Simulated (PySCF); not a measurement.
C5H9N2O (charge +1).
Numbering: `[NH2:1]/[C:2]([OH:3])=[CH:4]\[CH:5]=[CH:6]/[CH:7]=[NH2+:8]` (hydrogens: H9, H10 on N1; H11 on O3; H12 on C4; H13 on C5; H14 on C6; H15 on C7; H16, H17 on N8)

Method: PySCF 2.14.0, B3LYP/def2-SV(P) geometry optimisation, gas phase.

(1) What internal coordinates does the optimisation give?

## Answers

(1) 
```csv
bond,length (Å)
N1–C2,1.341
C2–O3,1.324
C2=C4,1.411
C4–C5,1.387
C5=C6,1.410
C6–C7,1.388
C7=N8,1.332
"N1–H9, N1–H10",1.016
O3–H11,0.975
C4–H12,1.092
C5–H13,1.099
C6–H14,1.095
C7–H15,1.096
N8–H16,1.018
N8–H17,1.016
```

Bonds in one row agree within 0.01 Å and their mean is given. A selection of angles:
```csv
angle,degrees
C2–N1–H9,122.1
H9–N1–H10,116.6
N1–C2–O3,118.9
N1–C2–C4,125.9
O3–C2–C4,115.2
C2–O3–H11,114.7
C2–C4–C5,125.0
C2–C4–H12,113.3
C5–C4–H12,121.7
C4–C5–C6,129.0
C4–C5–H13,117.7
C6–C5–H13,113.3
C5–C6–C7,124.6
C5–C6–H14,117.2
C7–C6–H14,118.2
C6–C7–N8,125.3
C6–C7–H15,120.4
N8–C7–H15,114.4
C7–N8–H16,121.6
C7–N8–H17,121.3
H16–N8–H17,117.2
H10–N1–C2,121.2
```

Torsions: N1–C2–C4–C5 -2° (synperiplanar); C2–C4–C5–C6 180° (antiperiplanar); C4–C5–C6–C7 -1° (synperiplanar); C5–C6–C7–N8 180° (antiperiplanar); H11–O3–C2–N1 -2° (synperiplanar). The mirror-image conformer, all signs reversed, is as good.

The C–C distances run from 1.387 Å (C4–C5, drawn single in a drawing that doesn't fit all lengths) to 1.411 Å (C2=C4, drawn double in a drawing that doesn't fit all lengths), a spread of 0.024 Å. C2 (vinylic carbon bearing oxygen) is planar (angles 125.9°, 118.9° and 115.2°, sum 360.0°, 0.00 Å off the plane of its three neighbours). C4 (alkene CH carbon) is planar (angles 125.0°, 121.7° and 113.3°, sum 360.0°, 0.00 Å off the plane of its three neighbours). C7 (C=N carbon) is planar (angles 125.3°, 120.4° and 114.4°, sum 360.0°, 0.00 Å off the plane of its three neighbours). N8 (nitrogen bonded to C and 2 H) is planar (angles 121.6°, 121.3° and 117.2°, sum 360.0°, 0.00 Å off the plane of its three neighbours). C5 (alkene CH carbon) is planar (angles 129.0°, 117.7° and 113.3°, sum 360.0°, 0.00 Å off the plane of its three neighbours). Of the pairs four or more bonds apart, H10···H13 is among the closest relative to their van der Waals radii: 2.10 Å, 87 % of the sum of Bondi's values.

Point group: near Cs, missed by 0.17 Å at most; the miss may be what the optimiser left on a soft mode. Stationary, but not proved a minimum. One conformer (not necessarily the lowest) at the B3LYP/def2-SV(P) geometry, without solvent, vibrations or thermal averaging. Torsions: N1–C2–O3–H -2°, C2–C4–C5–C6 180°, C5–C6–C7–N8 180°.

Time: 34 s of wall time; peak memory 0.52 GiB. Hardware: one thread, Arm Neoverse V2 (aarch64), shared host with 96 logical CPUs at a one-minute load of 34. This is the geometry optimisation.
